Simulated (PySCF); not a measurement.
MAt for M along the halogens

CCSD(T) with double-zeta basis sets in PySCF, for the lowest determinant that a PBE0 search found; no spin–orbit coupling. De refers to high-spin ground-configuration atoms.

| M | basis | reference, frozen orbitals | state (unpaired electrons) | Re (Å) | ωe (cm⁻¹) | De (eV) |
| --- | --- | --- | --- | --- | --- | --- |
| F | def2-SVP | RHF, 5 | singlet (closed shell) | 2.058 | 557 | 2.18 |
| Br | def2-SVP | RHF, 13 | singlet (closed shell) | 2.639 | 223 | 1.59 |
| I | cc-pVDZ-PP | RHF, 8 | singlet (closed shell) | 2.838 | 173 | 1.40 |
| At | def2-SVP | RHF, 8 | singlet (closed shell) | 2.934 | 145 | 1.36 |

**Question.** The row for M = Cl is missing. Estimate Re, ωe and De as the mean of the rows for F and Br, and compare with the calculation.

**Answer.** The means are 2.348 Å, 390 cm⁻¹ and 1.89 eV. RHF-CCSD(T) in def2-SVP gives AtCl as a singlet (closed shell) with Re = 2.498 Å, ωe = 329 cm⁻¹, De = 1.69 eV, so the estimate is off by -15.0 pm, +19 % and +0.20 eV.

The rows differ in basis set, which adds steps of its own.

Correlated steps freeze the inner cores (5 to 13 orbitals); shallow outer-core shells are correlated. Correlated levels converge slowly with the basis: in double zeta they bind strong bonds too weakly, by up to about 1 eV, and carry superposition errors of some tenths. These are scalar-relativistic numbers at best; spin–orbit coupling would shift them, the dissociation energy most. Where the molecule has an RHF reference, its open-shell atoms are computed with UHF.
